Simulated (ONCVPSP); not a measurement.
**tin: excitation energies, all-electron against ONCV**

```
Element                 : tin
Generator               : ONCVPSP 4.0.1
Type                    : optimised norm-conserving Vanderbilt (ONCV)
Functional              : LDA (Perdew-Zunger)
Relativity              : scalar-relativistic
Frozen core             : [Ar] 3d10
Valence charge          : 22
Reference configuration : 4s2 4p6 4d10 5s2 5p1 (charge +1)
Partial waves           : 4s+5s: rc 1.50 bohr, ncon 3, nbas 6, qcut 10.5 1/bohr, 2 projectors; 4p+5p: rc 1.75 bohr, ncon 3, nbas 6, qcut 7.5 1/bohr, 2 projectors; 4d: rc 1.70 bohr, ncon 4, nbas 9, qcut 9.9 1/bohr, 3 projectors, debl 2.4 Ha
Local potential         : polynomial inside 1.15 bohr (lpopt 5, dvloc0 -1 Ha)
Core correction         : Teter function, fcfact 4, rcfact 1.1
```

Energies are relative to the spin-unpolarised reference configuration 4s2 4p6 4d10 5s2 5p1; without spin polarisation the order of configurations can differ from experiment.

| valence configuration | charge | ΔE all-electron (eV) | error AE − PS (meV) |
| --- | --- | --- | --- |
| 4s2 4p6 4d10 5s2 5p2 | 0 | -7.098 | +1.5 |
| 4s2 4p6 4d10 5s2 5p0 | +2 | 14.264 | -3.4 |
| 4s2 4p6 4d10 5s1 5p0 | +3 | 45.715 | -12 |
| 4s2 4p5 4d10 5s2 5p2 | +1 | 90.295 | -75 |

Levels in the configuration 4s2 4p6 4d10 5s1 5p0:

| level | all-electron (eV) | pseudo (eV) |
| --- | --- | --- |
| 4s | -163.332 | -163.408 |
| 4p | -119.206 | -119.239 |
| 4d | -55.274 | -55.281 |
| 5s | -36.459 | -36.465 |

The ONCVPSP run behind this took 3.4 s (wall time) on one thread (processor not recorded).
